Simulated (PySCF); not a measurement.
C₃H₈S₂Si.
Bonds: C1–C2 (double), C2–S3, S3–Si4, Si4–S5, S5–C6. Hydrogens: H7, H8 on C1; H9 on C2; H10, H11 on Si4; H12, H13, H14 on C6.

Computed with TDDFT B3LYP/def2-SVPD, vertical, gas phase, core orbitals frozen in the response (PySCF 2.14.0, density-fitted response routines). Isolated species at its GFN2-xTB geometry (one conformer only). Torsions of this conformer, `[CH2:1]=[CH:2][S:3][SiH2:4][S:5][CH3:6]`: C1–C2–S3–Si4 -173°, C2–S3–Si4–S5 178°, S3–Si4–S5–C6 -179°.

```
state  E (eV)  E (kJ/mol)  λ (nm)       f  main configurations (H = HOMO, L = LUMO)
   S1    4.97         479   249.6  0.0019                    H→L (79%), H→L+2 (14%)
   S2    5.21         503   237.7  0.0019                  H-1→L (61%), H→L+2 (23%)
   S3    5.33         514   232.5  0.0017                  H→L+2 (58%), H-1→L (27%)
   S4    5.57         537   222.6   0.264                               H→L+1 (81%)
   S5    5.67         547   218.8  0.0043                             H-1→L+2 (85%)
   S6    5.80         560   213.8   0.019                  H→L+3 (80%), H→L+4 (11%)
   S7    5.87         566   211.3  0.0066               H-1→L+1 (87%), H-1→L+2 (9%)
   S8    6.01         580   206.2  0.0018                  H→L+4 (83%), H→L+3 (14%)
```

Triplets, Tamm–Dancoff:

```csv
state,E (eV),λ (nm),"main configurations (H = HOMO, L = LUMO)"
T1,3.90,318.0,H→L+1 (82%)
T2,4.79,259.0,"H→L (65%), H→L+2 (21%)"
T3,4.96,249.8,"H-1→L (55%), H-1→L+2 (15%), H→L+2 (15%)"
```

The lowest singlet lies at 4.97 eV (250 nm, ultraviolet) and is very weak; its leading configuration is HOMO→LUMO (79%). The most intense listed level is S4 at 5.57 eV (223 nm, f = 0.264), 0.60 eV above S1. Löwdin shares by element: HOMO sulfur 47% or more, carbon 38% or more, silicon 6%; LUMO sulfur 33%, silicon 23%, carbon 9% or more (atoms not listed hold the other 35%). Orbital energies (eV): HOMO-3 -8.75, HOMO-2 -8.65, HOMO-1 -6.85, HOMO -6.41, LUMO -0.52, LUMO+1 -0.41, LUMO+2 -0.15. The oscillator strengths of these states sum to 0.301; summed over the whole spectrum of an exact calculation they would give the number of electrons, 72 (Thomas–Reiche–Kuhn). Of the 8 states listed, 2 reach f = 0.01 and none stays under 0.0005. The window holds the lowest 8 singlets.

Timing: the TDDFT B3LYP/def2-SVPD run behind this (14 atoms in its input) took 56 s of wall time on one thread of Arm Neoverse V1, with a peak memory of 0.81 GiB. The host was shared, so the time is rough.
